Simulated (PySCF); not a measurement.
Compound: C6H4N2O.
Cartesian coordinates in Å at the GFN2-xTB level; atoms count from 1:
```xyz
13
C6H4N2O angstrom
C     -1.7390   -0.9946    1.7103
N     -1.1456    0.0083    1.2146
C     -0.2282   -0.0890    0.2271
O      0.1550   -1.2633   -0.3423
C      1.0713   -0.9761   -1.2763
C      1.3110    0.3607   -1.3455
C      0.4675    0.9543   -0.3672
C      0.3617    2.3197   -0.0657
N      0.3035    3.4434    0.1516
H     -1.5793   -2.0286    1.4033
H     -2.4545   -0.8049    2.4952
H      1.4815   -1.8004   -1.8263
H      1.9907    0.8710   -1.9965
```

A PySCF run (density fitting, gas phase, GFN2-xTB geometry) gave HOMO -6.17 eV, LUMO -3.03 eV, dipole 5.30 D and E = -415.477 Eh.

Problem. Which of these levels was it?
A. PBE0/pcSseg-1
B. revPBE/6-31G*
C. OPBE/pcSseg-1

Solution. C. It is OPBE/pcSseg-1. All candidates on this geometry:

| level and settings | kind | basis functions | SCF cycles | E (Eh) | HOMO (eV) | LUMO (eV) | dipole (D) |
| --- | --- | --- | --- | --- | --- | --- | --- |
| revPBE/6-31G* | GGA | 134 | 17 | -415.5926 | -5.81 | -2.68 | 5.18 |
| OPBE/pcSseg-1, energy threshold 1e-08 Eh, damping 0.2 at the start, DIIS from the seventh cycle | GGA | 173 | 35 | -415.4766 | -6.17 | -3.03 | 5.30 |
| PBE0/pcSseg-1 | global hybrid | 173 | 16 | -415.1835 | -7.13 | -2.29 | 5.51 |

The nearest other candidate, by the summed differences of HOMO and LUMO, is revPBE/6-31G*: its HOMO differs by +0.36 eV and its LUMO by +0.35 eV. Cycle counts include a coarse-grid stage where the run had one. All basis functions are spherical, in the Pople sets too.

Wall time of the runs with 13 atoms in the input: TDDFT revPBE/6-31G*, 30 s on one thread of Intel Xeon Platinum 8375C; OPBE/pcSseg-1 NMR shielding, 67 s on one thread of Intel Xeon Platinum 8375C; PBE0/pcSseg-1 NMR shielding, 99 s on one thread of Intel Xeon at 2.7 GHz. This isn't a like-for-like benchmark. The hosts were shared, so the times are rough.
